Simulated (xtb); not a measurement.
C2HF3O2, charge -1, doublet, at the geometry of the source list (a state made from the parent by changing its charge; the spin is typed, not shown lowest).

Here is a job for xtb.
```
$ xtb mol.xyz --gfn 2 --chrg -1 --uhf 1 --json

# file mol.xyz
8

O      1.24100000    -0.78730000     0.34200000
C      0.60540000     0.29700000    -0.04900000
O      1.08720000     1.34450000    -0.34540000
C     -0.93040000     0.01890000    -0.07510000
F     -1.37440000    -0.33420000     1.13520000
F     -1.61140000     1.09280000    -0.46180000
F     -1.22270000    -0.97700000    -0.91730000
H      2.20530000    -0.65460000     0.37150000
```

Question: What does this run give for the partial charges in atom order, total energy?

Answer: 
The partial charges in atom order is O1 -0.48, C2 0.17, O3 -0.64, C4 0.44, F5 -0.26, F6 -0.24, F7 -0.26, H8 0.27 and the total energy is -27.259189 Ha.
